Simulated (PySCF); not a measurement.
## A fit for the 29Si shielding

GIAO PBE0/pcSseg-1 on GFN2-xTB geometries (PySCF 2.14.0 with density-fitted response routines, gas phase, non-relativistic):

| SMILES | Hirshfeld charge (e) of Si | σ(Si) (ppm) |
| --- | --- | --- |
| [H]/N=C\CN(C)[SiH2]S | 0.347 | 376.8 |
| CN(CCN)[SiH2]S | 0.288 | 425.9 |
| C/N=C\CN(C)[SiH2]S | 0.344 | 375.1 |
| CC(C)CN(C)[SiH2]S | 0.341 | 376.6 |
| CCCN(C)[SiH2]S | 0.340 | 375.1 |
| CN(CCC#N)[SiH2]S | 0.344 | 374.2 |
| C=CCCN(C)[SiH2]S | 0.341 | 379.1 |
| CN(Cc1cccs1)[SiH2]S | 0.330 | 380.7 |
| CCN(C)[SiH2]S | 0.341 | 378.5 |
| C=C(C)CN(C)[SiH2]S | 0.341 | 378.4 |
| CN(CC1CC1)[SiH2]S | 0.338 | 380.2 |

Question: Fit σ(Si) as a line in the Hirshfeld charge of Si. How well does it hold?

Answer: σ = 677.3 − 879.5 x, with x in e; correlation -0.98, rms deviation 2.7 ppm, largest 6.4 ppm at `CN(Cc1cccs1)[SiH2]S`. A charge says how many electrons sit at the atom, not how easily they circulate, so such a line holds only within like compounds.

Question: A further member, `CN(C)[SiH2]S`, has x = 0.342. What does the line predict, and what does the calculation give?

Answer: The line gives 376.5 ppm; the calculation 373.8 ppm, a difference of -2.7 ppm, within the usual scatter of the fit.

Run times: 12 timed runs behind this (PBE0/pcSseg-1 NMR shielding; inputs of 14 to 23 atoms) took 37 s to 2.6 min of wall time each (median 95 s), on one thread of Intel Xeon at 2.5 GHz. The hosts were shared with other jobs, which can slow a run.
